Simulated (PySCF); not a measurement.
Someone meant to run R2SCAN/STO-3G in PySCF on C$_{5}$H$_{15}$BN$_{3}$, charge -1, singlet, geometry from GFN2-xTB (a state made from the parent by changing its charge) (in this run its highest filled SCF level lies above zero, so its values depend strongly on the basis, on diffuse functions most of all).

Here is a job for PySCF.
```python
from pyscf import gto, scf, dft

mol = gto.Mole()
mol.atom = '''
    C     0.822350   -1.859073   -1.832491
    N    -0.214962   -1.147505   -1.189034
    B    -0.133021   -0.221644   -0.210595
    N    -1.364684    0.511783    0.199417
    C    -1.563353    0.984835    1.531708
    C    -2.589952    0.232913   -0.481288
    N     1.079704    0.285568    0.585451
    C     2.182781   -0.582410    0.847299
    C     1.496732    1.634317    0.367129
    H     1.035845   -2.839068   -1.349107
    H     0.524744   -2.099891   -2.875640
    H     1.809083   -1.341717   -1.912757
    H    -2.208380    0.307873    2.133064
    H    -2.055848    1.977115    1.541616
    H    -0.599502    1.065717    2.027997
    H    -3.162877    1.158902   -0.678273
    H    -3.255058   -0.443156    0.092346
    H    -2.331240   -0.252962   -1.418330
    H     2.985619   -0.534443    0.080917
    H     2.660638   -0.327417    1.815885
    H     1.827821   -1.609388    0.899366
    H     0.625231    2.245190    0.141880
    H     1.999846    2.048795    1.263741
    H     2.217427    1.740255   -0.474702
'''
mol.basis = 'sto-3g'
mol.charge = -1
mol.spin = 0
mol.verbose = 4
mol.build()

mf = dft.RKS(mol)
mf.xc = 'r2scan'
mf.max_cycle = 4
mf.kernel()
```

Output, abridged:

```

******** <class 'pyscf.dft.rks.RKS'> ********
method = RKS
initial guess = minao
damping factor = 0
level_shift factor = 0
DIIS = <class 'pyscf.scf.diis.CDIIS'>
diis_start_cycle = 1
diis_space = 8
diis_damp = 0
SCF conv_tol = 1e-09
SCF conv_tol_grad = None
SCF max_cycles = 4
direct_scf = True
direct_scf_tol = 1e-13
XC library pyscf.dft.libxc version 7.1.2
    S. Lehtola, C. Steigemann, M. J. T. Oliveira, and M. A. L. Marques,  SoftwareX 7, 1–5 (2018)
XC functionals = r2scan
    J. W. Furness, A. D. Kaplan, J. Ning, J. P. Perdew, and J. Sun,  J. Phys. Chem. Lett. 11, 8208–8215 (2020)
    J. W. Furness, A. D. Kaplan, J. Ning, J. P. Perdew, and J. Sun,  J. Phys. Chem. Lett. 11, 9248–9248 (2020)
    J. W. Furness, A. D. Kaplan, J. Ning, J. P. Perdew, and J. Sun,  J. Phys. Chem. Lett. 11, 8208–8215 (2020)
    J. W. Furness, A. D. Kaplan, J. Ning, J. P. Perdew, and J. Sun,  J. Phys. Chem. Lett. 11, 9248–9248 (2020)
radial grids:
    Treutler-Ahlrichs [JCP 102, 346 (1995); DOI:10.1063/1.469408] (M4) radial grids

becke partition: Becke, JCP 88, 2547 (1988); DOI:10.1063/1.454033
pruning grids: <function nwchem_prune>
grids dens level: 3
symmetrized grids: False
atomic radii adjust function: <function treutler_atomic_radii_adjust>
small_rho_cutoff = 0
Set gradient conv threshold to 3.16228e-05
Initial guess from minao.
tot grids = 273464
init E= -384.332626590451
  HOMO = -0.240001943252954  LUMO = 0.0343915006930819  gap/eV = 7.46663
cycle= 1 E= -383.393632963735  delta_E= 0.939  |g|= 0.707  |ddm|= 6.13
  HOMO = 0.412003780522243  LUMO = 0.546359555216658  gap/eV = 3.65601
cycle= 2 E= -383.143970538136  delta_E= 0.25  |g|= 1.16  |ddm|= 2.85
  HOMO = 0.205217931621622  LUMO = 0.466276803972794  gap/eV = 7.10377
cycle= 3 E= -383.551161411541  delta_E= -0.407  |g|= 0.271  |ddm|=  1.9
  HOMO = 0.202488005707611  LUMO = 0.438336987988579  gap/eV = 6.41778
cycle= 4 E= -383.574707138732  delta_E= -0.0235  |g|= 0.0573  |ddm|= 0.471
SCF not converged.
SCF energy = -383.574707138732
```

Problem. What went wrong, and how is it mended?

Solution. max_cycle is too small for the SCF. The run doesn't converge: `SCF not converged.`. Mend: leave the default of 50.
```diff
 mf.xc = 'r2scan'
-mf.max_cycle = 4
 mf.kernel()
```
The mended run converges to -383.57571 Eh.
